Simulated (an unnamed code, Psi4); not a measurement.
The Psi4 input:
```
memory 2 GB

molecule mol {
-1 2
Zn   -0.359302    0.195062    0.983192
C     1.785028   -0.893492    0.439566
C     1.507107   -2.043269   -0.518129
H     2.390568   -1.275535    1.279980
H     2.422102   -0.156635   -0.077104
H     0.925813   -1.696768   -1.373880
H     0.930212   -2.831052   -0.024541
H     2.422242   -2.522024   -0.920435
C    -1.546647    0.772631   -1.099106
C    -0.584535    1.534427   -1.999254
H    -2.478865    1.357027   -1.007834
H    -1.829890   -0.164437   -1.606564
H     0.343149    0.975086   -2.128296
H    -0.327191    2.504003   -1.562648
H    -0.984789    1.736691   -3.012891
}

set {
  basis def2-svp
  reference uks
  scf_type pk
  puream true
  d_convergence 1e-8
  dft_radial_points 99
  dft_spherical_points 590
}

energy('revpbe')
print_variables()
```

Q: Write the same job for the unnamed code.

A: Several could match; the one computed here: 
Unnamed-code input:
```yaml
crystal:
  periodic: [false, false, false]
  atoms:
    - {symbol: Zn, position_ang: [-0.35930238, 0.19506218, 0.98319154]}
    - {symbol: C, position_ang: [1.78502850, -0.89349234, 0.43956612]}
    - {symbol: C, position_ang: [1.50710689, -2.04326871, -0.51812868]}
    - {symbol: H, position_ang: [2.39056773, -1.27553541, 1.27998039]}
    - {symbol: H, position_ang: [2.42210181, -0.15663541, -0.07710398]}
    - {symbol: H, position_ang: [0.92581332, -1.69676843, -1.37388009]}
    - {symbol: H, position_ang: [0.93021212, -2.83105239, -0.02454080]}
    - {symbol: H, position_ang: [2.42224247, -2.52202426, -0.92043499]}
    - {symbol: C, position_ang: [-1.54664665, 0.77263080, -1.09910601]}
    - {symbol: C, position_ang: [-0.58453548, 1.53442689, -1.99925380]}
    - {symbol: H, position_ang: [-2.47886524, 1.35702728, -1.00783381]}
    - {symbol: H, position_ang: [-1.82989023, -0.16443712, -1.60656393]}
    - {symbol: H, position_ang: [0.34314941, 0.97508633, -2.12829590]}
    - {symbol: H, position_ang: [-0.32719072, 2.50400299, -1.56264791]}
    - {symbol: H, position_ang: [-0.98478914, 1.73669102, -3.01289071]}
basis:
  gaussian:
    orbitals: def2-SVP
hamiltonian:
  xc: revpbe
total_charge: -1
magnetization: {spin_polarized: true, initial_magnetization: 1}
accuracy: high
```

Both were run: Psi4 gave -1937.211775 Eh and the unnamed code -1937.211777 Eh, 0.001 mEh apart.
